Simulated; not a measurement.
Ga(PMe3)H3 (C₃H₁₂GaP). Charge 0, multiplicity 1. Geometry PBE-D4/def2-SVP.

```xyz
17

C     0.472    1.781   -0.041
C    -1.365   -0.121   -1.233
C    -0.860   -0.187    1.622
Ga    1.845   -1.552   -0.366
P    -0.008    0.006    0.003
H    -0.398    2.448    0.129
H     0.924    2.005   -1.027
H     1.238    1.965    0.738
H    -0.948    0.064   -2.243
H    -1.771   -1.151   -1.214
H    -2.178    0.605   -1.029
H    -1.255   -1.219    1.699
H    -0.121   -0.041    2.434
H    -1.690    0.539    1.740
H     2.702   -1.243    0.941
H     2.385   -0.981   -1.751
H     1.029   -2.919   -0.403
```

LC-ωPBE has ω = 0.4 bohr⁻¹.

Question: Estimate the orbital energies around the gap (eV) with HF/STO-3G, PBE0-D4/def2-SVP, PBE0-D4/def2-TZVP, BHLYP-D4/def2-TZVP, LC-ωPBE/def2-TZVP.

Answer: 
```tsv
orbital	HF/STO-3G	PBE0-D4/def2-SVP	PBE0-D4/def2-TZVP	BHLYP-D4/def2-TZVP	LC-ωPBE/def2-TZVP
HOMO−9	-12.29	-12.69	-12.66	-14.14	-15.74
HOMO−8	-12.29	-11.99	-11.99	-13.46	-14.97
HOMO−7	-9.10	-11.99	-11.99	-13.46	-14.97
HOMO−6	-8.97	-11.55	-11.59	-13.01	-14.85
HOMO−5	-8.97	-11.53	-11.52	-12.99	-14.46
HOMO−4	-6.15	-10.25	-10.20	-11.46	-12.97
HOMO−3	-6.15	-10.25	-10.20	-11.46	-12.97
HOMO−2	-5.28	-7.60	-7.58	-8.64	-10.16
HOMO−1	-5.28	-7.33	-7.38	-8.54	-10.14
HOMO	-4.96	-7.33	-7.38	-8.54	-10.14
LUMO	10.01	0.84	0.44	1.03	2.44
LUMO+1	11.29	1.05	0.72	1.60	2.92
LUMO+2	11.29	1.05	0.72	1.61	2.92
LUMO+3	12.75	1.46	1.15	1.86	3.12
LUMO+4	14.68	2.36	1.85	2.59	3.99
LUMO+5	16.84	2.60	2.21	2.97	4.31
```

Timing: 5 timed runs behind this (inputs of 17 atoms) needed 0.3 to 5.5 s of wall time each (median 4.4 s), on 4 threads of Arm Neoverse V1. Of these: PBE0-D4/def2-SVP single point, 2.8 s; LC-wPBE/def2-TZVP single point, 4.4 s; BHLYP-D4/def2-TZVP single point, 5.5 s; PBE0-D4/def2-TZVP single point, 5.5 s. Each time covers all that its run computed. The hosts were shared, and the program was a development build.
